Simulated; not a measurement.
All-electron atom: Hs in [Rn] 5f14 6d6 7s2.

Method: Dirac Kohn-Sham, BLYP, spin-unpolarised, spherical densities, finite nucleus; open shells are shared between the two j in proportion to 2j + 1; Fermi nuclear charge, rms radius 5.97 fm (estimated from 0.836 A^(1/3) + 0.57 fm); computed with a radial shooting solver on a logarithmic mesh with Libxc functionals.

Energy parts (hartree):
total: -42862.8991
kinetic: 58849.6150
electron-nucleus: -116542.8503
Hartree: 15484.7570
exchange-correlation: -654.4208

Orbitals (lengths in bohr, moments of r in powers of bohr; <r^-3> diverges for s and p1/2; r(90%) holds 90 % of the orbital's charge):
orbital  occ.  eigenvalue (hartree)  r(90%)  <r^-3>       <r^4>   <1/r>
1s1/2       2             -6375.462  0.0199       -   7.872e-08   169.8
2s1/2       2             -1272.444  0.0695       -   9.691e-06   44.91
2p1/2       2             -1237.628  0.0589       -   5.155e-06   45.30
2p3/2       4             -912.9912  0.0759   64360  0.00001385   27.52
3s1/2       2             -337.1180   0.169       -   0.0003470   15.89
3p1/2       2             -320.2749   0.161       -   0.0002824   15.89
3p3/2       4             -242.4539   0.192   17180   0.0005760   11.16
3d3/2       4             -216.0007   0.171    3105   0.0003494   11.06
3d5/2       6             -202.0961   0.179    2133   0.0004207   10.30
4s1/2       2             -94.01237   0.351       -    0.006580   6.784
4p1/2       2             -85.88062   0.349       -    0.006393   6.699
4p3/2       4             -64.04507   0.407    4944     0.01186   5.086
4d3/2       4             -51.32930   0.405   867.8     0.01141   4.917
4d5/2       6             -47.66832   0.420   575.7     0.01329   4.647
4f5/2       6             -30.93981   0.405   154.5     0.01129   4.427
4f7/2       8             -29.87991   0.412   140.9     0.01212   4.326
5s1/2       2             -23.26787   0.687       -     0.09898   3.120
5p1/2       2             -19.71824   0.707       -      0.1098   3.015
5p3/2       4             -13.66157   0.826    1362      0.2050   2.388
5d3/2       4              -8.48172   0.899   212.3      0.2853   2.178
5d5/2       6              -7.60779   0.938   137.7      0.3377   2.066
5f5/2       6              -1.63835    1.21   25.05      0.9748   1.648
5f7/2       8              -1.47334    1.25   22.31       1.095   1.603
6s1/2       2              -3.80782    1.45       -       1.975   1.346
6p1/2       2              -2.61482    1.59       -       2.817   1.229
6p3/2       4              -1.49588    1.97   231.9       6.560  0.9559
6d3/2     2.4              -0.23043    3.08   18.31       42.17  0.6572
6d5/2     3.6              -0.16005    3.45   10.47       67.63  0.5976
7s1/2       2              -0.27946    4.14       -       127.3  0.4558

The highest occupied level is 6d5/2 at -4.355 eV. The electron density at the nucleus is 2.461e+07 e/bohr^3. The density falls to 0.001 e/bohr^3 at r = 4.66 bohr.

The run behind this took 3.5 s (wall time) on one thread (processor not recorded).
